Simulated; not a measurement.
Calculated with an electronic-structure code (gas phase, PBE0-D4/def2-TZVP geometries, no zero-point term in ΔE). CBS: MP2 limit from def2 TZ/QZ plus the TZ coupled-cluster correction, frozen cores. This one scheme is used for every species. DFT in def2-TZVPP. For Br, Ga outer-core shells are correlated without core-valence functions, which leaves a few kJ/mol of doubt a bond. Scalar relativity is left out up to krypton. One conformer a species, not always the lowest.

`N=C(O)[SiH3]` + `[OH][Ga]([OH])[Br]` → `[OH][Ga]([Br])[O][SiH3]` + `N=CO`  (ligand exchange at the Si–C bond)

```csv
level,ΔE (kcal/mol)
PBE0-D4,-24.7
HF/def2-SVP,-31.5
MP2/def2-SVP,-27.3
MP2/CBS(def2),-27.0
```

**Question.** What does CCSD(T)/CBS give? (Estimate.)

**Answer.** Computed: -26.4 kcal/mol. The listed levels differ from it by 1.7, -5.1, -0.9, -0.6 kcal/mol.

Largest T1 diagnostic among the species: 0.014.

From r2SCAN to r2SCAN0 (25 % exact exchange), in def2-TZVPP and without D4, ΔE moves by −1.4 kcal/mol. In def2-TZVPP, CCSD(T) changes the Hartree–Fock value by +5.7 kcal/mol (the triples alone add +1.0 kcal/mol) and MP2 changes it by +5.1 kcal/mol. Leaving LDA and LC-ωPBE aside and taking each functional with its dispersion term where it has one, the values, not all of them listed here, spread over 7.9 kcal/mol, from BHLYP-D4 to revPBE-D4.

CCSD(T)/CBS has its own doubt, a few kJ/mol and more with outer-core shells, so smaller differences from it don't rank the levels.

Wall-clock times of runs on species here (6 to 9 atoms): revPBE-D4/def2-TZVPP single point (4 runs), 0.55 to 4.1 s each on 2 to 4 threads; PBE0-D4/def2-TZVP vibrational analysis (4 runs), 23 to 68 s each on 2 to 4 threads, plus one NVIDIA H100 GPU for one of the runs. They ran on various AMD EPYC, Arm Neoverse and Intel Xeon processors. The hosts and some GPUs were shared, and the program was a development build.
